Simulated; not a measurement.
Cu(SMe2)(CN) (C3H6CuNS). Total charge 0; singlet. Geometry r2SCAN-D4/def2-SVP, basis def2-TZVP.

```
run  HOMO (eV)  LUMO (eV)
  A      -9.85       0.98
  B      -8.88       0.12
  C      -6.04      -1.63
  D      -5.94      -1.87
  E      -7.34      -0.91
  F      -8.77       0.05
```

No other spin state of charge 0 was run. Another isomer (singlet) lies 0.34 eV lower at PBE0-D4/def2-TZVP; other spin states weren't run for this one.

Q: The runs used BHLYP, CAM-B3LYP, PBE, PBE0, r2SCAN, ωB97M-V. Estimate which is which.

A: A ωB97M-V (range-separated); B CAM-B3LYP (range-separated); C r2SCAN (0 % exact exchange); D PBE (0 % exact exchange); E PBE0 (25 % exact exchange); F BHLYP (50 % exact exchange). Exact exchange lowers occupied and raises empty levels; among semilocal functionals meta-GGAs tend to open the gap a little, and such runs are hard to tell apart. The gap grows from 4.08 eV (PBE) to 10.83 eV (ωB97M-V).

Timing: 6 timed runs behind this (inputs of 12 atoms) needed 3.8 to 15 s of wall time each (median 6.3 s), on 4 threads of Arm Neoverse V1. The hosts were shared with other jobs. The program was a development build.
